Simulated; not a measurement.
All-electron atom: B3+ in [He].

All-electron calculation, scalar-relativistic Kohn-Sham, SCAN, spin-polarised, spherical densities, finite nucleus; meta-GGA in the generalised Kohn-Sham scheme; Fermi nuclear charge, rms radius 2.406 fm. Program: a radial shooting solver on a logarithmic mesh with Libxc functionals.

Energy parts (hartree):
part                     energy
total                 -22.04023
kinetic                22.01430
electron-nucleus      -46.90642
Hartree                 5.79855
exchange-correlation   -2.94665

Orbitals (lengths in bohr, moments of r in powers of bohr; r(max) is where P^2 peaks; r(90%) holds 90 % of the orbital's charge):
orbital,occ.,eigenvalue (hartree),<r^2>,r(90%),r(max)
1s,2,-8.61427,0.1429,0.583,0.2098

The highest occupied level is 1s at -234.41 eV. The electron density at the nucleus is 70.65 e/bohr^3 (large components only). The density falls to 0.001 e/bohr^3 at r = 1.22 bohr.

Timing: the run behind this took 0.08 s on one thread (processor not recorded).
